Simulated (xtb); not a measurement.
The aim was a calculation of C5H4N (SMILES [c-]1ccncc1), charge -1, singlet, at a GFN2-xTB geometry with GFN2-xTB (xtb 6.7.1).

Input for xtb:
```
$ xtb mol.xyz --gfn 2 --chrg 0 --uhf 0 --json

# file mol.xyz
10

N     -0.00257057     0.00016295     1.38395379
C      0.00286033    -0.00018132    -1.53995306
C      0.01440886     1.12439782     0.66353930
C     -0.01687418    -1.12424154     0.66374596
C     -0.01481043    -1.15986852    -0.71297161
C      0.01745938     1.15970060    -0.71318479
H      0.02606951     2.04296628     1.26508679
H     -0.03076978    -2.04266832     1.26546228
H     -0.02765064    -2.14691273    -1.19244289
H      0.03208109     2.14663188    -1.19283749
```

It wrote (shortened):

```
   ID    Z sym.   atoms
    1    7 N      1
    2    6 C      2-6
    3    1 H      7-10

           -------------------------------------------------
          |                Calculation Setup                |
           -------------------------------------------------

           -------------------------------------------------
          |                 G F N 2 - x T B                 |
           -------------------------------------------------

          ...................................................
          :                      SETUP                      :
          :.................................................:
          :  # basis functions                  28          :
          :  # atomic orbitals                  28          :
          :  # shells                           16          :
          :  # electrons                        29          :
          :  max. iterations                   250          :
          :  Hamiltonian                  GFN2-xTB          :
          :  restarted?                      false          :
          :  GBSA solvation                  false          :
          :  PC potential                    false          :
          :  electronic temp.          300.0000000     K    :
          :  accuracy                    1.0000000          :
          :  -> integral cutoff          0.2500000E+02      :
          :  -> integral neglect         0.1000000E-07      :
          :  -> SCF convergence          0.1000000E-05 Eh   :
          :  -> wf. convergence          0.1000000E-03 e    :
          :  Broyden damping             0.4000000          :
          :  net charge                          0          :
          :  unpaired electrons                  0          :
          ...................................................

 iter      E             dE          RMSdq      gap      omega  full diag
   1    -15.7446968 -0.157447E+02  0.535E+00    2.70       0.0  T
   2    -15.7293752  0.153216E-01  0.393E+00    2.00       1.0  T
   3    -15.5572974  0.172078E+00  0.369E+00    2.51       1.0  T
   4    -15.7578990 -0.200602E+00  0.122E+00    2.17       1.0  T
   5    -15.7759473 -0.180484E-01  0.418E-01    2.33       1.0  T
   6    -15.7772010 -0.125365E-02  0.252E-01    2.36       1.0  T
   7    -15.7775417 -0.340744E-03  0.935E-02    2.37       1.0  T
   8    -15.7776254 -0.836996E-04  0.320E-02    2.38       1.0  T
   9    -15.7776301 -0.468354E-05  0.113E-02    2.38       2.8  T
[...]
         :: total energy             -15.534893020850 Eh    ::
[...]
     7   1 H        0.923     0.053     2.287     2.365
     8   1 H        0.923     0.053     2.287     2.365
     9   1 H        0.924     0.042     2.421     2.433
    10   1 H        0.924     0.042     2.421     2.433

 Mol. C6AA /au·bohr⁶  :       1441.892277
 Mol. C8AA /au·bohr⁸  :      35759.976816
 Mol. α(0) /au        :         60.896905

Wiberg/Mayer (AO) data.
largest (>0.10) Wiberg bond orders for each atom

 ---------------------------------------------------------------------------
     #   Z sym  total        # sym  WBO       # sym  WBO       # sym  WBO
 ---------------------------------------------------------------------------
     1   7 N    3.214 --     4 C    1.432     3 C    1.432     2 C    0.273
     2   6 C    3.353 --     5 C    1.461     6 C    1.461     1 N    0.273
     3   6 C    3.975 --     1 N    1.432     6 C    1.413     7 H    0.952
                             5 C    0.103
     4   6 C    3.975 --     1 N    1.432     5 C    1.413     8 H    0.952
                             6 C    0.103
     5   6 C    3.982 --     2 C    1.461     4 C    1.413     9 H    0.959
                             3 C    0.103
     6   6 C    3.982 --     2 C    1.461     3 C    1.413    10 H    0.959
                             4 C    0.103
     7   1 H    0.997 --     3 C    0.952
     8   1 H    0.997 --     4 C    0.952
     9   1 H    0.998 --     5 C    0.959
    10   1 H    0.998 --     6 C    0.959
 ---------------------------------------------------------------------------

Topologies differ in total number of bonds
Writing topology from bond orders to xtbtopo.mol

molecular dipole:
                 x           y           z       tot (Debye)
 q only:        0.000      -0.000      -0.002
   full:        0.000      -0.000      -0.063       0.160
molecular quadrupole (traceless):
                xx          xy          yy          xz          yz          zz
 q only:       -1.244       0.068       3.672       0.002      -0.001      -2.428
  q+dip:       -3.327       0.144       7.036       0.001      -0.001      -3.709
   full:       -0.649       0.091       5.894       0.009      -0.001      -5.245

           -------------------------------------------------
          | TOTAL ENERGY              -15.534893020850 Eh   |
          | GRADIENT NORM               0.129622068849 Eh/α |
          | HOMO-LUMO GAP               2.380135557366 eV   |
           -------------------------------------------------

normal termination of xtb
```

### Question
Diagnose this run.

### Answer
The charge was typed as 0. The run ends without an error, but with the wrong result: -15.53489 Eh against -15.75652 Eh for the correct input (139.1 kcal/mol). Signs: gap 2.38 eV in place of 2.11 eV; gradient norm 0.130 Eh/bohr in place of 0.000 Eh/bohr. Mend: --chrg -1.
```diff
-$ xtb mol.xyz --gfn 2 --chrg 0 --uhf 0 --json
+$ xtb mol.xyz --gfn 2 --chrg -1 --uhf 0 --json
```
